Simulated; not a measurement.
Reaction (homolysis of the B–C bond): `FB(S)[CH2][GeH3]` → `F[B]S`• + `[CH2][GeH3]`•

Isolated molecules relaxed with PBE0-D4/def2-TZVP; ΔE leaves out vibrations. CBS: MP2 limit from def2 TZ/QZ plus the TZ coupled-cluster correction, frozen cores. This one scheme is used for every species. Functionals use def2-TZVPP. No spin–orbit coupling; open shells (•) take unrestricted orbitals. For Ge outer-core shells are correlated without core-valence functions, which leaves a few kJ/mol of doubt a bond. Scalar relativity is left out up to krypton. One conformer a species, not always the lowest.

`FB(S)[CH2][GeH3]`:

```xyz
11

F     0.500   -1.499   -1.519
B     0.373   -1.172   -0.232
S    -0.395   -2.362    0.894
C     0.833    0.219    0.263
Ge   -0.582    1.562   -0.044
H    -0.650   -3.297   -0.036
H     1.709    0.563   -0.294
H     1.055    0.244    1.331
H    -1.001    1.553   -1.523
H    -1.800    1.236    0.834
H    -0.041    2.953    0.325
```

`F[B]S`•:

Cartesian coordinates in Å:
```
F -0.006 -1.660 0.830
B 0.019 -0.365 0.655
S -0.032 0.383 -0.973
H 0.019 1.642 -0.512
```

`[CH2][GeH3]`•:

Cartesian coordinates in Å:
```
C 0.059 -1.108 -0.343
Ge -0.033 0.720 0.235
H 0.878 -1.478 -0.950
H -0.724 -1.823 -0.115
H 1.381 1.258 0.511
H -0.678 1.607 -0.849
H -0.883 0.825 1.512
```

```
             level  ΔE (kcal/mol)  difference from CCSD(T)/CBS
            PBE-D4          107.4                         -3.7
           ωB97X-V          111.0                         -0.1
            B2PLYP          106.2                         -4.9
            r2SCAN          102.0                         -9.1
              PBE0          105.6                         -5.5
     HF/def2-TZVPP           80.5                        -30.6
CCSD(T)/def2-TZVPP          109.0                         -2.1
    MP2/def2-QZVPP          114.6                          3.5
     MP2/CBS(def2)          115.6                          4.5
    CCSD/CBS(def2)          108.8                         -2.3
       CCSD(T)/CBS          111.1                            0
```

Largest T1 diagnostic among the species: 0.017.

In def2-TZVPP, CCSD(T) changes the Hartree–Fock value by +28.5 kcal/mol (the triples alone add +2.3 kcal/mol) and MP2 changes it by +32.9 kcal/mol; breaking electron pairs costs correlation energy, which Hartree–Fock lacks. The D4 term adds +3.9 kcal/mol with B3LYP and +2.1 kcal/mol with PBE0; it sums over pairs of atoms, weighted by their polarisabilities, and B3LYP, whose exchange is more repulsive, gets the larger term.

B3LYP here is the variant with VWN-RPA as its local correlation; programs differ in this.

CCSD(T)/CBS has its own doubt, a few kJ/mol and more with outer-core shells, so smaller differences from it don't rank the levels.

Wall-clock times of runs on species here (4 to 11 atoms): PBE-D4/def2-TZVPP single point (3 runs), 1.1 to 4.9 s each on 2 to 4 threads; PBE0-D4/def2-TZVPP single point (3 runs), 1.5 to 7 s each on 2 to 4 threads; wB97X-V/def2-TZVPP single point (3 runs), 3.2 to 18 s each on 2 to 4 threads; PBE0-D4/def2-TZVP relaxation (3 runs), 8 s to 1.8 min each on 2 to 4 threads; PBE0-D4/def2-TZVP vibrational analysis (2 runs), 30 to 63 s each on 2 threads; CCSD(T)/def2-TZVPP single point (3 runs), 14 s to 8.9 min each on 2 to 4 threads. They ran on AMD EPYC 7R13 or Arm Neoverse N1 (where recorded). Some hosts were shared, and the program was a development build.
